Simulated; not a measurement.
C2H7ClOSi, SMILES `CO[SiH2]CCl`. The species carries charge 0 and has multiplicity 1.

```xyz
12

C    -0.629   -1.193   -1.401
O    -0.286   -1.242   -0.033
Si    0.754   -0.234    0.723
C    -0.022    1.430    1.125
Cl   -0.438    2.292   -0.387
H    -0.954   -2.189   -1.707
H    -1.444   -0.484   -1.571
H     0.224   -0.896   -2.021
H     1.119   -0.888    2.005
H     1.953    0.014   -0.123
H     0.664    2.067    1.688
H    -0.942    1.323    1.702
```

**Question.** List the harmonic frequencies (cm⁻¹, unscaled) at PBE0-D4/def2-TZVP. (An estimate is asked.)

**Answer.** The calculation gave: 69, 78, 107, 162, 222, 283, 547, 635, 718, 766, 784, 803, 918, 936, 1123, 1158, 1185, 1194, 1220, 1425, 1485, 1491, 1500, 2215, 2234, 3025, 3080, 3097, 3123, 3144.

**Question.** Is this a minimum?

**Answer.** Yes, all 30 modes are real.

**Question.** Give the ideal-gas thermochemistry at 298.15 K and 1 bar (rigid rotor, harmonic oscillator; point group C1, symmetry number 1).

**Answer.** Zero-point energy 231.6 kJ/mol; H(298) − E = 254.1 kJ/mol; entropy 366.0 J/(mol·K), of which translation 167.5, rotation 115.4, vibration 83.0; G(298) − E = 145.0 kJ/mol. Modes under 100 cm⁻¹ are hindered rotations or soft bends, so the harmonic entropy is rough.

**Question.** Rotational constants (cm⁻¹)?

**Answer.** 0.1487, 0.06637, 0.04947.

Wall times of runs on this molecule (12 atoms): PBE0-D4/def2-TZVP relaxation, 41 s; PBE0-D4/def2-TZVP vibrational analysis, 2.7 min. They ran on 4 threads of Arm Neoverse V2. The hosts were shared, so the times are rough. The program was a development build.
